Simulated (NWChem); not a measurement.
System: C₂HCl₂ cation

```xyz
5

Cl    -0.2604    -2.0801     0.0000
C      0.2423    -0.6028     0.0000
C      0.6787     0.6211     0.0000
Cl    -0.3247     1.9803     0.0000
H      1.7781     0.7557     0.0000
```
Atoms are numbered in this order, from 1.

Program: NWChem. The geometry was optimised at PBE0/def2-SVP. Atomic charges in e: unrestrained fits to the electrostatic potential beside Mulliken populations; buried atoms are poorly determined by the fit.

Problem. What does the run give for B3LYP/def2-SVP? Quantities: ESP Cl1; Mulliken Cl1; ESP C2; Mulliken C2; ESP C3; Mulliken C3; ESP Cl4; Mulliken Cl4; relative RMS misfit of the potential (%).

Solution. ESP Cl1: 0.44
Mulliken Cl1: 0.38
ESP C2: 0.23
Mulliken C2: 0.37
ESP C3: -0.17
Mulliken C3: -0.10
ESP Cl4: 0.21
Mulliken Cl4: 0.15
relative RMS misfit of the potential (%): 4
